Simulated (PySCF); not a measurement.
Iminoborane (HBNH), singlet, at the bent geometry of its triplet from GFN2-xTB, not at the singlet's own linear minimum.

Input for PySCF:
```python
from pyscf import gto, scf, dft

mol = gto.Mole()
mol.atom = '''
    B     0.646870   -0.102911    0.453056
    N    -0.557219    0.030554   -0.109896
    H     1.468953    0.067312   -0.423870
    H    -0.802769    0.233367   -1.072139
'''
mol.basis = 'def2-sv(p)'
mol.charge = 0
mol.spin = 0
mol.verbose = 4
mol.build()

mf = dft.RKS(mol)
mf.xc = 'm062x'
mf.kernel()
```

### Question
What HOMO-LUMO gap does M062X/def2-SV(P) (PySCF) give?

### Answer
7.08 eV

### Question
What is the computed number of basis functions (M062X/def2-SV(P))?

### Answer
32

### Question
What dipole moment does M062X/def2-SV(P) give?

### Answer
1.21 D

### Question
Predict the Mulliken (on the basis functions themselves) charges in atom order from M062X/def2-SV(P).

### Answer
B1 -0.08, N2 -0.31, H3 0.11, H4 0.27

### Question
Predict the total energy from M062X/def2-SV(P).

### Answer
-80.6008 Eh

### Question
Estimate the HOMO energy that M062X/def2-SV(P) returns for this input.

### Answer
-8.96 eV
